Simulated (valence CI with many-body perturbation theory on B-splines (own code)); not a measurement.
**E1 line list for Ra57+**

Computed by configuration interaction combined with many-body perturbation theory (CI+MBPT): three valence electrons over a frozen Dirac-Fock core [Ar] 3d10, a basis of 11 s, 11 p, 9 d, 7 f, 5 g, 2 h, 1 i functions for each j, with the one-electron correlation potential Σ1 (screened to all orders), the two-electron term Σ2, the three-electron term Σ3, Breit, model QED; selected single and double excitations, second order for the rest (own B-spline code, finite nucleus).

The last digits are not significant, and no measured levels were compared; by estimate large intervals hold to a few tenths of a per cent, small ones and those within an open d or f shell to about a per cent.

Lines 1 to 50 of 281 in falling wavelength, among levels below 1058.6 eV, chosen from the strongest by gf and those to the six lowest levels. Wavelengths and rates use the calculated energies. Electric multipoles are in the length gauge, E1 and E2 with the static RPA response of the core. Weak lines are less certain than strong ones. Lines between different terms over intervals too small for the method are left out, as are lines whose strength nearly cancels. The highest levels of a list are the least certain.

Levels are named by their leading jj configuration (3d3/2^4 stands for four electrons in 3d with j = 3/2), which in mixed levels can hold well under half, so a name can repeat and another be missing. Letters in brackets count levels of one name in rising energy.

```
λ vac (nm)                          Upper                       Lower   A (s⁻¹)  log gf  Branch %
     10.97             (4s^2 4p3/2) J=3/2          (4s 4p1/2^2) J=1/2  9.08e+07   -3.18      54.1
     10.95      (4p1/2 4p3/2 4d3/2) J=7/2  (4s 4p3/2 4d3/2) J=5/2 [b]  1.27e+10   -0.74       0.6
     10.59         (4s 4p1/2 4d3/2) J=5/2          (4s^2 4d3/2) J=3/2  2.08e+10   -0.68      30.2
     10.57     (4s 4p1/2 4p3/2) J=3/2 [a]          (4s^2 4p3/2) J=3/2  4.43e+09   -1.53      18.9
     10.28      (4p1/2 4p3/2 4d5/2) J=9/2  (4s 4p3/2 4d5/2) J=7/2 [b]  1.10e+10   -0.76       0.9
     9.995  (4p1/2 4p3/2 4d5/2) J=7/2 [b]  (4s 4p3/2 4d5/2) J=5/2 [b]  2.28e+10   -0.56       1.0
     9.890          (4p1/2 4p3/2^2) J=5/2          (4s 4p3/2^2) J=3/2  1.97e+10   -0.76       0.7
     9.779          (4p1/2^2 4d3/2) J=3/2  (4s 4p1/2 4d3/2) J=3/2 [b]  2.24e+10   -0.89       9.8
     9.764         (4s 4p1/2 4f5/2) J=7/2          (4s^2 4f5/2) J=5/2  3.21e+10   -0.44       6.8
     9.729         (4s 4p1/2 4d5/2) J=7/2          (4s^2 4d5/2) J=5/2  3.02e+10   -0.46       5.5
     9.653         (4s 4p1/2 4p3/2) J=5/2          (4s^2 4p3/2) J=3/2  2.57e+10   -0.67     100.0
     9.598         (4s 4p1/2 4f7/2) J=9/2          (4s^2 4f7/2) J=7/2  3.86e+10   -0.27      12.9
     9.577          (4p1/2^2 4d3/2) J=3/2      (4s 4p1/2 4d3/2) J=1/2  2.00e+10   -0.96       8.8
     9.519  (4p1/2 4p3/2 4d3/2) J=5/2 [b]  (4s 4p3/2 4d3/2) J=5/2 [b]  1.30e+10   -0.97       0.2
     9.461      (4p1/2 4p3/2 4d5/2) J=9/2  (4s 4p3/2 4d5/2) J=7/2 [a]  1.59e+10   -0.67       1.2
     9.379     (4s 4p1/2 4f7/2) J=7/2 [b]          (4s^2 4f7/2) J=7/2  3.20e+10   -0.47       8.9
     9.374  (4p1/2 4p3/2 4d3/2) J=5/2 [a]  (4s 4p3/2 4d3/2) J=5/2 [a]  2.22e+10   -0.76       1.4
     9.347  (4p1/2 4p3/2 4d3/2) J=5/2 [a]  (4s 4p3/2 4d3/2) J=3/2 [a]  1.33e+10   -0.98       0.9
     9.337     (4s 4p1/2 4f5/2) J=5/2 [b]          (4s^2 4f5/2) J=5/2  3.12e+10   -0.61       5.8
     9.315  (4p1/2 4p3/2 4d5/2) J=3/2 [b]  (4s 4p3/2 4d5/2) J=3/2 [b]  2.16e+10   -0.95       0.7
     9.301      (4p1/2 4p3/2 4d5/2) J=1/2  (4s 4p3/2 4d5/2) J=3/2 [b]  4.12e+10   -0.97       2.0
     9.280         (4s 4p1/2 4f5/2) J=3/2          (4s^2 4f5/2) J=5/2  3.60e+10   -0.73       5.6
     9.269         (4s 4p1/2 4d3/2) J=1/2          (4s^2 4d3/2) J=3/2  3.77e+10   -1.01       0.9
     9.259         (4s 4p1/2 4f7/2) J=5/2          (4s^2 4f7/2) J=7/2  3.63e+10   -0.55       7.6
     9.212          (4p1/2^2 4p3/2) J=3/2  (4s 4p1/2 4p3/2) J=3/2 [b]  2.85e+10   -0.84       2.3
     9.178     (4s 4p1/2 4d5/2) J=5/2 [b]          (4s^2 4d5/2) J=5/2  2.95e+10   -0.65       4.8
     9.162             (4s 4p1/2^2) J=1/2          (4s^2 4p1/2) J=1/2  5.95e+10   -0.82     100.0
     9.151  (4p1/2 4p3/2 4d3/2) J=3/2 [a]  (4s 4p3/2 4d3/2) J=3/2 [a]  2.46e+10   -0.91       1.1
     9.135  (4p1/2 4p3/2 4d5/2) J=5/2 [a]  (4s 4p3/2 4d5/2) J=3/2 [a]  2.93e+10   -0.66       1.5
     9.096          (4p1/2^2 4d5/2) J=5/2      (4s 4p1/2 4d5/2) J=3/2  3.35e+10   -0.60       5.1
     9.087     (4s 4p1/2 4d3/2) J=3/2 [b]          (4s^2 4d3/2) J=3/2  2.56e+10   -0.90       0.5
     9.084      (4p1/2 4p3/2 4d3/2) J=7/2      (4s 4p3/2 4d3/2) J=7/2  2.69e+10   -0.57       1.3
     9.032         (4s 4p1/2 4d5/2) J=3/2          (4s^2 4d5/2) J=5/2  3.89e+10   -0.72       3.8
     8.979  (4p1/2 4p3/2 4d5/2) J=3/2 [b]      (4s 4p3/2 4d5/2) J=1/2  2.70e+10   -0.88       0.9
     8.957  (4p1/2 4p3/2 4d5/2) J=7/2 [b]  (4s 4p3/2 4d5/2) J=7/2 [b]  1.20e+10   -0.94       0.5
     8.952          (4p1/2^2 4d5/2) J=5/2  (4s 4p1/2 4d5/2) J=5/2 [b]  4.12e+10   -0.53       6.2
     8.928  (4p1/2 4p3/2 4d5/2) J=5/2 [b]  (4s 4p3/2 4d5/2) J=7/2 [b]  2.45e+10   -0.76       0.8
     8.894          (4p1/2 4p3/2^2) J=1/2          (4s 4p3/2^2) J=1/2  6.35e+10   -0.82       2.1
     8.885          (4p1/2^2 4f5/2) J=5/2      (4s 4p1/2 4f5/2) J=3/2  4.28e+10   -0.52       5.8
     8.833          (4p1/2^2 4f5/2) J=5/2  (4s 4p1/2 4f5/2) J=5/2 [b]  5.30e+10   -0.43       7.2
     8.818          (4p1/2^2 4f7/2) J=7/2      (4s 4p1/2 4f7/2) J=5/2  5.53e+10   -0.29      11.7
     8.728  (4p1/2 4p3/2 4d5/2) J=3/2 [a]  (4s 4p3/2 4d5/2) J=5/2 [a]  5.80e+10   -0.58       2.7
     8.712          (4p1/2^2 4f7/2) J=7/2  (4s 4p1/2 4f7/2) J=7/2 [b]  5.93e+10   -0.27      12.5
     8.640     (4s 4p1/2 4p3/2) J=3/2 [b]          (4s^2 4p3/2) J=3/2  3.89e+10   -0.76       2.4
     8.627  (4p1/2 4p3/2 4d5/2) J=5/2 [a]  (4s 4p3/2 4d5/2) J=5/2 [a]  3.60e+10   -0.62       1.8
     8.530          (4p1/2^2 4f7/2) J=7/2      (4s 4p1/2 4f7/2) J=9/2  8.31e+10   -0.14      17.5
     8.498         (4s 4p1/2 4p3/2) J=1/2          (4s^2 4p3/2) J=3/2  4.71e+10   -0.99       1.6
     8.487          (4p1/2^2 4d3/2) J=3/2      (4s 4p1/2 4d3/2) J=5/2  9.43e+10   -0.39      41.3
     8.484          (4p1/2^2 4d5/2) J=5/2      (4s 4p1/2 4d5/2) J=7/2  8.55e+10   -0.26      12.9
     8.482          (4p1/2^2 4f5/2) J=5/2      (4s 4p1/2 4f5/2) J=7/2  8.63e+10   -0.25      11.7
```

Task: How does gf follow from A for the line at 9.178 nm?

Result: gf = 1.4992 × (2J+1)_upper × A / σ², with σ = 1089537 cm⁻¹ and 2J+1 = 6: gf = 0.223.

The calculation behind this took 1.7 min of wall time on one thread of Arm Neoverse V2. The host was shared with other jobs.
